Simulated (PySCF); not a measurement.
# Electronic structure of Fr⁷⁰⁺ (francium, charge +70) at the UHF level

Configuration: [Ne] 3s2 3p5, 2P determinant. All numbers are calculated (PySCF 2.14, the spin-free X2C one-electron Hamiltonian (Gaussian nucleus), in an uncontracted even-tempered set (17 s from 22 bohr⁻², ratio 2.5; 13 p from 29 bohr⁻², ratio 2.5; 4 d from 110 bohr⁻², ratio 2.7; 4 f from 170 bohr⁻², ratio 2.7)).

| Quantity | Value |
| --- | --- |
| Total energy | -18380.948797 hartree |
| One-electron energy | -19895.6082 hartree |
| Hartree (Coulomb) energy | 1734.2151 hartree |
| Exchange energy | -219.5557 hartree |
| ⟨S²⟩ | 0.7502 |
| ⟨L²⟩ | 2.001 |
| Sum of ⟨r⟩ | 1.535 bohr |
| Sum of ⟨r²⟩ | 0.2156 bohr² |
| Traceless quadrupole moment −½Σ⟨3z² − r²⟩ along its main axis | 0.0105 e·bohr² |

```
shell  electrons  mean orbital energy (eV)  spread (eV)  rms radius, mean of both spins (bohr)
 1s α          1                 -107713.8            0                                 0.0166
 1s β          1                 -107704.2            0                                 0.0166
 2s α          1                  -24552.2            0                                 0.0665
 2s β          1                  -24546.2            0                                 0.0665
 2p α          3                  -21771.6       13.500                                 0.0617
 2p β          3                  -21759.9       12.188                                 0.0617
 3s α          1                   -9721.9            0                                  0.161
 3s β          1                   -9687.0            0                                  0.161
 3p α          3                   -8893.5       19.803                                  0.162
 3p β          2                   -8877.5            0                                  0.162
```

Spin-orbit coupling, absent here, splits the open shell strongly.

Densities and radii are taken from the X2C orbitals without a picture-change correction, which distorts them close to the nucleus.

Spin-orbit constants ζ (cm⁻¹) from the X2C one-electron operator on these orbitals: bare nucleus, nucleus screened by l(l+1)(2l+1)/3 electrons, and screened by the Breit-Pauli mean field of the electrons.

```tsv
shell	bare	screened nucleus	mean field
2p	14400000	14070000	13970000
3p	3817000	3729000	3709000
```

To first order the Landé constant is A = -3709000 cm⁻¹, so the lowest level has J = 3/2 and lies 230 eV below the centre of the term. First order in ζ underestimates the shift of the j = l − 1/2 level at high Z.
